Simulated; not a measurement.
Reactions of C3H6BN, SMILES `CNC1=CB1`.

Gas-phase electronic energies from the program, PBE0-D4/def2-TZVP geometries. CBS: MP2 limit from def2 TZ/QZ plus the TZ coupled-cluster correction, frozen cores. This one scheme is used for every species, atoms too. Functionals use def2-TZVPP. B3LYP here is the variant with VWN-RPA as its local correlation; programs differ in this. Open shells (•) are unrestricted, without spin–orbit coupling. Spin–orbit coupling would lower the free atoms: a little for B, C. One conformer a species, not always the lowest.

| reaction | CCSD(T)/CBS(def2) (kcal/mol) |
| --- | --- |
| `CNC1=CB1` → `BN=C1CC1` | ? |
| `CNC1=CB1` → `BCN=C=C` | 19.0 |
| `CNC1=CB1` + H₂ → `B1C=C1` + CH₃NH₂ | -3.4 |
| `CNC1=CB1` → `BNC=C=C` | ? |
| `CNC1=CB1` → `NBC1C=C1` | -5.5 |
| `CNC1=CB1` → `BC1(C)C=N1` | ? |
| `CNC1=CB1` → `BC1C=CN1` | 20.7 |
| `CNC1=CB1` + H–F → `FC1=CB1` + CH₃NH₂ | 21.6 |
| `CNC1=CB1` → `C=C1CBN1` | -30.0 |
| `CNC1=CB1` → B• + 3 C• + 6 H• + N• | 1062.1 |

(1) Fill in the missing values. (Estimate.)

Largest T1 diagnostic: 0.015, for `BC1C=CN1`.

Answers

(1) Computed: `CNC1=CB1` → `BN=C1CC1`: -0.8 kcal/mol; `CNC1=CB1` → `BNC=C=C`: -12.5 kcal/mol; `CNC1=CB1` → `BC1(C)C=N1`: +26.4 kcal/mol.

Wall-clock times of runs on species here (2 to 11 atoms): PBE0-D4/def2-TZVPP single point (13 runs), 0.05 to 4.2 s each; CCSD(T)/def2-TZVPP single point (13 runs), 0.1 s to 10 min each. They ran on 2 threads of various AMD EPYC, Arm Neoverse and Intel Xeon processors (where recorded). Some hosts were shared, and the program was a development build.
